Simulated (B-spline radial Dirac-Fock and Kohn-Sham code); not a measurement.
X-ray scattering factor of Hs

System: the Hs atom, configuration [Rn] 5f14 6d7 7s1 (an excited configuration).

The computed values come from a radial atomic solver: relativistic Hartree-Fock (Dirac-Fock) wave functions, averaged over the configuration. f₀ is the Fourier transform of the spherical electron density, S the Waller-Hartree incoherent function, and s = sin θ/λ. The electron scattering factor follows from the Mott-Bethe formula f_e = 0.023934 Å⁻¹·(Z − f₀)/s².

```
s (Å⁻¹)       f₀       S  f_e (Å)
      0  108.000   0.000        –
   0.05  106.549   1.781   13.895
    0.1  102.786   5.478   12.479
   0.15   97.867   9.132   10.779
    0.2   92.649  12.477    9.185
   0.25   87.536  15.668    7.837
    0.3   82.675  18.700    6.735
   0.35   78.111  21.548    5.840
    0.4   73.860  24.230    5.107
   0.45   69.922  26.772    4.501
    0.5   66.290  29.182    3.993
    0.6   59.882  33.617    3.199
    0.7   54.484  37.618    2.614
    0.8   49.932  41.306    2.172
    0.9   46.074  44.734    1.830
      1   42.780  47.914    1.561
    1.1   39.935  50.872    1.346
    1.2   37.440  53.642    1.173
    1.4   33.190  58.695    0.914
    1.6   29.564  63.040    0.733
    1.8   26.345  66.630    0.603
      2   23.480  69.594    0.506
    2.5   17.997  75.493    0.345
      3   14.765  80.411    0.248
    3.5   12.872  84.621    0.186
      4   11.454  88.049    0.144
      5    8.890  92.877    0.095
      6    6.880  96.087    0.067
```

f₀ starts at the number of electrons, 108, and has fallen to half at s ≈ 0.71 Å⁻¹. The sum of ⟨r²⟩ over the electrons is 82.00 bohr². It fixes the forward electron scattering factor, f_e(0) = (a₀/3)Σ⟨r²⟩ = 14.465 Å.
